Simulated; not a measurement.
O IV, configuration [He] 2s2 3s1 (not the ground configuration).

Method: Dirac Kohn-Sham, PBE, spin-unpolarised, spherical densities, finite nucleus; Fermi nuclear charge, rms radius 2.6991 fm; computed with a radial shooting solver on a logarithmic mesh with Libxc functionals.

Energy parts (hartree):
| part | energy |
|---|---|
| total | -69.56808 |
| kinetic | 69.57941 |
| electron-nucleus | -151.87147 |
| Hartree | 18.95677 |
| exchange-correlation | -6.23279 |

Orbitals (lengths in bohr, moments of r in powers of bohr; r(max) is where P^2 peaks):
| orbital | occ. | eigenvalue (hartree) | r(max) | small-component weight |
|---|---|---|---|---|
| 1s1/2 | 2 | -22.30088 | 0.1291 | 7.78e-04 |
| 2s1/2 | 2 | -3.33430 | 0.7847 | 1.28e-04 |
| 2p1/2 | 0 | -2.83625 | 0.6733 | 1.17e-04 |
| 2p3/2 | 0 | -2.83359 | 0.6740 | 1.17e-04 |
| 3s1/2 | 1 | -1.06720 | 2.331 | 3.70e-05 |
| 3d3/2 | 0 | -0.79668 | 2.061 | 2.96e-05 |
| 3d5/2 | 0 | -0.79660 | 2.061 | 2.96e-05 |

The highest occupied level is 3s1/2 at -29.040 eV. The configuration is held as typed, so some empty levels lie below it. The electron density at the nucleus is 333.4 e/bohr^3. The density falls to 0.001 e/bohr^3 at r = 3.64 bohr.

Time and hardware: the run behind this took 0.04 s on one thread (processor not recorded).
